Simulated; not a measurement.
cis-[MnF2(acac)2]- (C₁₀H₁₄F₂MnO₄⁻) was relaxed with PBE-D4 (def2-SVP) in these states: charge -1 quintet, charge -1 triplet. The geometries follow in no particular order.

A:

| atom | x (Å) | y (Å) | z (Å) |
| --- | --- | --- | --- |
| Mn1 | -1.029 | 0.200 | 0.704 |
| F2 | -1.318 | 0.227 | 2.476 |
| F3 | -2.737 | 0.555 | 0.270 |
| O4 | 0.890 | -0.021 | 1.022 |
| C5 | 1.451 | -1.112 | 1.386 |
| C6 | 2.915 | -0.983 | 1.764 |
| C7 | 0.822 | -2.379 | 1.428 |
| C8 | -0.527 | -2.600 | 1.068 |
| C9 | -1.084 | -4.012 | 1.074 |
| O10 | -1.371 | -1.700 | 0.720 |
| H11 | 3.405 | -1.963 | 1.931 |
| H12 | 3.455 | -0.431 | 0.967 |
| H13 | 3.010 | -0.375 | 2.690 |
| H14 | 1.425 | -3.248 | 1.730 |
| H15 | -0.353 | -4.760 | 1.440 |
| H16 | -1.405 | -4.294 | 0.048 |
| H17 | -1.994 | -4.045 | 1.710 |
| O18 | -0.677 | 2.096 | 0.675 |
| C19 | -0.491 | 2.797 | -0.383 |
| C20 | -0.341 | 4.285 | -0.130 |
| C21 | -0.418 | 2.301 | -1.704 |
| C22 | -0.474 | 0.926 | -2.033 |
| C23 | -0.357 | 0.490 | -3.482 |
| O24 | -0.601 | -0.029 | -1.190 |
| H25 | 0.535 | 4.469 | 0.529 |
| H26 | -0.217 | 4.868 | -1.063 |
| H27 | -1.231 | 4.658 | 0.419 |
| H28 | -0.277 | 3.025 | -2.521 |
| H29 | -0.098 | 1.324 | -4.163 |
| H30 | -1.317 | 0.041 | -3.817 |
| H31 | 0.410 | -0.308 | -3.566 |

B:

Cartesian coordinates in Å:
```
Mn 1.344 -0.888 0.048
F 1.774 -1.253 1.748
F 2.734 -1.757 -0.657
O -0.290 0.088 0.729
C -0.286 0.992 1.633
C -1.588 1.111 2.409
C 0.791 1.840 1.955
C 2.037 1.833 1.258
C 3.142 2.767 1.749
O 2.313 1.107 0.267
H -1.610 1.977 3.099
H -2.436 1.182 1.697
H -1.741 0.177 2.990
H 0.657 2.552 2.782
H 2.787 3.535 2.465
H 3.623 3.257 0.878
H 3.925 2.155 2.245
O -0.146 -2.525 -0.206
C -1.160 -2.417 -0.943
C -2.313 -3.378 -0.655
C -1.320 -1.476 -2.004
C -0.354 -0.512 -2.360
C -0.622 0.395 -3.553
O 0.760 -0.298 -1.777
H -2.786 -3.080 0.305
H -3.089 -3.390 -1.445
H -1.909 -4.400 -0.509
H -2.243 -1.519 -2.601
H -1.573 0.164 -4.071
H 0.219 0.313 -4.271
H -0.639 1.449 -3.205
```

Question: Judge from the bond lengths which geometry belongs to which state (an estimate).

Answer: A is the charge -1 triplet (Mn1–O18 1.928 Å, Mn1–O10 1.931 Å, Mn1–O4 1.958 Å); B is the charge -1 quintet (Mn1–O18 2.228 Å, Mn1–O10 2.229 Å, Mn1–O4 2.022 Å).

At PBE-D4/def2-SVP the charge -1 triplet is spin-contaminated (final ⟨S²⟩ up to 2.19, 2.00 for a pure state). At PBE-D4/def2-SVP the highest occupied level of the charge -1 triplet lies above zero (up to 0.94 eV). It is a level of β spin, whose loss leaves a quartet; that state wasn't run at this geometry and level. The electron is either unbound and held by the finite basis, or the level is raised by self-interaction error. At PBE-D4/def2-SVP the highest occupied level of the charge -1 quintet lies above zero (up to 0.02 eV). By energy differences its removal costs 3.22 eV (vertical, to the charge 0 quartet, at r2SCAN-D4/def2-TZVP), and other spins of that charge weren't run. At PBE0-D4/def2-TZVP a quintet lies 1.05 eV below the charge -1 triplet. The name describes the quintet; other states may take another shape.

Cost: of two timed runs behind this (PBE-D4/def2-SVP relaxation; inputs of 31 atoms), the shorter took 91 s of wall time and the longer 2.6 min, on one NVIDIA H100 GPU, with 2 threads of AMD EPYC 7R13. Launch command: `dft run in.yaml --threads 2 --pin off --events-out ev --progress --plain --max-ram 22528MiB --backend cuda --devices 0, --max-vram 18GiB`. The hosts and some GPUs were shared with other jobs. The program was a development build.
